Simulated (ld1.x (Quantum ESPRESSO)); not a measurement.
# polonium: one change to an ultrasoft potential, before and after

- Element: polonium
- Generator: ld1.x (Quantum ESPRESSO) 7.5
- Type: ultrasoft
- Functional: PBE
- Relativity: scalar-relativistic
- Frozen core: [Xe] 4f14 5d10
- Valence charge: 6
- Reference configuration: 6s2 6p4
- Partial waves: 6s (bound): rcut 1.65, rcutus 2.15 bohr; 6s channel at -0.45 Ry: rcut 1.65, rcutus 2.15 bohr; 6p (bound): rcut 1.80, rcutus 2.40 bohr; 6p channel at 2 Ry: rcut 1.80, rcutus 2.40 bohr
- Local potential: all-electron potential smoothed inside 1.60 bohr (lloc = -2)
- Core correction: a·sin(br)/r model core inside 1.20 bohr
- Augmentation charge: built from norm-conserving waves at rcut, not smoothed further

All-electron outer shells of the reference configuration (PBE, scalar-relativistic, ld1.x):

```json
{"shell": "5p", "level (eV)": "-106.19", "outermost node (bohr)": "0.47", "outermost maximum (bohr)": "0.83"}
{"shell": "5d", "level (eV)": "-33.23", "outermost node (bohr)": "0.50", "outermost maximum (bohr)": "0.99"}
{"shell": "6s", "level (eV)": "-16.91", "outermost node (bohr)": "0.96", "outermost maximum (bohr)": "1.79"}
{"shell": "6p", "level (eV)": "-5.62", "outermost node (bohr)": "1.11", "outermost maximum (bohr)": "2.30"}
```

Change: waves 6s (bound): rcut 1.65, rcutus 3.06 bohr; 6s channel at -0.45 Ry: rcut 1.65, rcutus 3.06 bohr.

Cutoffs: the cutoffs (Ry, on a coarse ladder) from which the occupation-weighted sum of valence levels, in a spherical-Bessel basis at the reference potential, stays within 10 and 1 mRy of its value at 400 Ry; they do not see the model core or the augmentation charge, which bear on the density cutoff. Errors are all-electron minus pseudo energies relative to the spin-unpolarised reference configuration.

Q: What does the change do?

A: Both files are so soft that the ladder of cutoffs tells neither apart; the bound ghosts move from d to d, s; the number of tests with a reliable result goes from 7 to 0 (the test run of the changed file stopped, so its transferability is not established).

```json
{"quantity": "cutoff, loose", "base": "6 Ry", "changed": "6 Ry"}
{"quantity": "cutoff, tight", "base": "12 Ry", "changed": "10 Ry"}
{"quantity": "bound ghosts", "base": "d", "changed": "s, d"}
{"quantity": "tests with a reliable result", "base": "7 of 7", "changed": "0 of 7 (the test run stopped)"}
{"quantity": "lowest overlap eigenvalue by channel", "base": "s 0.30, p 0.45", "changed": "s 0.04, p 0.45"}
```

 A true bound ghost makes a file unfit for plane-wave use even where its test errors are small: the radial tests pick states by their node count and pass the ghost by.

Of two timed runs behind this, the shorter took 0.82 s of wall time and the longer 1.7 s, on one thread (processor not recorded).
